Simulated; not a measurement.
Candidate structures and what became of them. C3H9SiTe, drawn as C[Si](C)(C)[Te]. Multiplicity 2 throughout.

Atoms are numbered as in this geometry, which each start damages in one way:

```xyz
14

C     -0.3086     1.7231    -0.4271
Si     0.1470     0.0801     0.4230
C      1.5119    -0.7801    -0.5888
C     -1.3938    -1.0348     0.4967
Te     1.0046     0.4706     2.7395
H     -0.6548     1.5659    -1.4442
H     -1.0985     2.2369     0.1128
H      0.5494     2.3888    -0.4674
H      2.4613    -0.2590    -0.4810
H      1.6537    -1.8064    -0.2578
H      1.2623    -0.7978    -1.6483
H     -1.7619    -1.2667    -0.4985
H     -1.1746    -1.9725     0.9991
H     -2.1982    -0.5481     1.0419
```
Charge 0, spin multiplicity 2.

A. all coordinates scaled by 0.88
B. bond Si2-Te5 stretched by 0.9 A
C. positions of C3 and Te5 exchanged
D. bond C3-H11 stretched by 0.5 A

Which candidates end with the intended bonds (PBE0/def2-TZVP with def2 ECPs, unrestricted)?

A, B, D. The others end as: C → unit of C3H7Si + H2Te held by a long Si···Te bond of 3.32 Å.

```csv
,first stationary point,ΔE (kcal/mol)
A,minimum,0.0
B,minimum,0.0
C,minimum,106.2
D,minimum,0.0
```

ΔE is the electronic energy of the final structure above the lowest one found. Bonds are judged by distance (1.2 times the sum of covalent radii, 1.32 for bridging hydrogen, 1.5 where pieces are held stiffly; atoms across a flat four-ring of two O, N, S or halogen bridges, and doubly bridged s-block atoms, are not joined). An optimiser finds the nearest stationary point, so a lower structure may exist.
Spin–orbit coupling is left out, which matters for heavy atoms.
C: Which piece holds the spin is not read from the run.
